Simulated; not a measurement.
Computed with an electronic-structure code on PBE0-D4/def2-TZVP structures; ΔE is electronic, products minus reactants. CCSD(T)/CBS is the MP2 limit (def2-TZVPP, def2-QZVPP) plus CCSD(T) − MP2 in def2-TZVPP, frozen cores. This one scheme is used for every species. For Ge outer-core shells are correlated without core-valence functions, which leaves a few kJ/mol of doubt a bond. Scalar relativity is left out up to krypton. One conformer a species, not always the lowest.

Consider the ligand exchange at a Ge–C bond: `[CH3][GeH2][C]1=CC1` + `BO` → `B[O][GeH2][CH3]` + `C1=CC1`.

```
             level  ΔE (eV)
    MP2/def2-TZVPP    -0.17
   CCSD/def2-TZVPP    -0.22
CCSD(T)/def2-TZVPP    -0.21
    MP2/def2-QZVPP    -0.18
```

Question: What does CCSD(T)/CBS give? (Best estimate.)

Answer: The calculation gave: -0.21 eV. The listed levels differ from it by 0.04, -0.01, 0.00, 0.03 eV.

Largest T1 diagnostic among the species: 0.014.

In def2-TZVPP, CCSD(T) changes the Hartree–Fock value by +0.15 eV (the triples alone add +0.02 eV) and MP2 changes it by +0.18 eV.

CCSD(T)/CBS has its own doubt, a few kJ/mol and more with outer-core shells, so smaller differences from it don't rank the levels.

Wall-clock times of runs on species here (5 to 13 atoms): PBE0-D4/def2-TZVPP single point (4 runs), 0.3 to 3.1 s each on 2 to 4 threads, plus one NVIDIA H100 GPU for one of the runs; CCSD(T)/def2-QZVPP single point, 37 s on 2 threads. They ran on various AMD EPYC and Arm Neoverse processors (where recorded). Some hosts and some GPUs were shared, and the program was a development build.
